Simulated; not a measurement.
The einsteinium ion Es70+, configuration [Ar] 3d10 4s1.

Calculated with a radial shooting solver on a logarithmic mesh with Libxc functionals: scalar-relativistic Kohn-Sham, BLYP, spin-polarised, spherical densities, point nucleus; open shells are filled with parallel spins first (spin-orbit coupling, left out, can overturn this in heavy ions).

Energy parts (eV):
total: -795136.53
kinetic: 995701.26
electron-nucleus: -1893429.46
Hartree: 112275.40
exchange-correlation: -9683.73

Orbitals (lengths in bohr, moments of r in powers of bohr):
orbital  occ.  eigenvalue (eV)      <r^2>
1s up       1        -144172.8  0.0002102
1s down     1        -144170.5  0.0002102
2s up       1        -31508.93   0.003098
2s down     1        -31507.54   0.003098
2p up       3        -26295.20   0.002896
2p down     3        -26293.89   0.002896
3s up       1        -11361.78    0.01923
3s down     1        -11359.56    0.01922
3p up       3        -9917.394    0.02100
3p down     3        -9914.911    0.02099
3d up       5        -8873.747    0.01730
3d down     5        -8871.560    0.01729
4s up       1        -5688.643    0.07281
4s down     0        -5678.013    0.07299
4p up       0        -5141.163    0.08112
4p down     0        -5131.594    0.08153
4d up       0        -4725.596    0.07909
4d down     0        -4716.687    0.07957
5s up       0        -3409.307     0.1990

The highest occupied level is 4s up at -5688.6 eV. Spin moment in Bohr magnetons: 1. Summed over all electrons, <r^2> = 0.4342 bohr^2, which gives a Langevin (diamagnetic) susceptibility term of -0.344 x 10^-6 cm^3/mol.

The run behind this took 0.27 s (wall time) on one thread (processor not recorded).
